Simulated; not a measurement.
Program: an electronic-structure code. Geometries: PBE0-D4/def2-TZVP. ΔE: electronic, gas phase. CCSD(T)/CBS adds triple-zeta CCSD(T) − MP2 to the extrapolated MP2 energy (def2 sets, frozen cores). DFT in def2-TZVPP. B3LYP here is the variant with VWN-RPA as its local correlation; programs differ in this. HSE06 is defined as in plane-wave codes. Each species was taken in one conformer, which may not be the lowest.

`C[SiH2]N(C)C` + `BN[SiH3]` → `BN([SiH3])[SiH2]C` + dimethylamine  (ligand exchange at the Si–N bond)

```csv
level,ΔE (kcal/mol),difference from CCSD(T)/CBS
LDA (SPW92),1.7,1.9
PBE-D4,0.5,0.7
revPBE-D4,0.4,0.6
r2SCAN-D4,0.3,0.5
B97M-V,0.4,0.6
B3LYP-D4,0.5,0.7
r2SCANh-D4,0.2,0.4
r2SCAN0-D4,0.1,0.3
BHLYP-D4,-0.1,0.1
CAM-B3LYP-D4,0.8,1.0
ωB97X-V,0.3,0.5
ωB97M-V,0.2,0.4
B2PLYP,0.6,0.8
PBE-QIDH,0.1,0.3
revPBE,0.6,0.8
BLYP,1.2,1.4
r2SCAN,0.3,0.5
PBE0,0.5,0.7
B3LYP,1.0,1.2
r2SCANh,0.3,0.5
r2SCAN0,0.2,0.4
HSE06,0.5,0.7
BHLYP,0.6,0.8
CAM-B3LYP,1.1,1.3
LC-ωPBE,0.6,0.8
RPA@PBE/def2-TZVPP,-0.2,0.0
HF/def2-SVP,0.2,0.4
MP2/def2-SVP,0.8,1.0
CCSD/def2-SVP,0.5,0.7
CCSD(T)/def2-SVP,0.5,0.7
HF/def2-TZVPP,-0.3,-0.1
MP2/def2-TZVPP,0.1,0.3
SCS-MP2/def2-TZVPP,0.0,0.2
CCSD/def2-TZVPP,-0.1,0.1
CCSD(T)/def2-TZVPP,-0.1,0.1
HF/def2-QZVPP,-0.4,-0.2
MP2/def2-QZVPP,0.0,0.2
SCS-MP2/def2-QZVPP,-0.1,0.1
MP2/CBS(def2),0.0,0.2
CCSD/CBS(def2),-0.2,0.0
CCSD(T)/CBS,-0.2,0
```

Largest T1 diagnostic among the species: 0.012.

At CCSD(T), def2-SVP lies +0.7 kcal/mol from the extrapolated value and def2-TZVPP +0.1 kcal/mol. Leaving LDA and LC-ωPBE aside and taking each functional with its dispersion term where it has one, the values spread over 0.9 kcal/mol, from BHLYP-D4 to CAM-B3LYP-D4. LDA lies +0.9 kcal/mol from PBE without D4.

CCSD(T)/CBS has its own doubt, a few kJ/mol and more with outer-core shells, so smaller differences from it don't rank the levels.

Wall times of runs on species here (9 to 16 atoms): BHLYP-D4/def2-TZVPP single point (4 runs), 1 to 3.3 s each on 2 to 4 threads, plus one NVIDIA H100 GPU for 2 of the runs; PBE0-D4/def2-TZVP vibrational analysis (4 runs), 32 to 93 s each on 2 to 4 threads, plus one NVIDIA H100 GPU for 2 of the runs. They ran on AMD EPYC 7R13 or Arm Neoverse V2 (where recorded). Some hosts and some GPUs were shared with other jobs. The program was a development build.
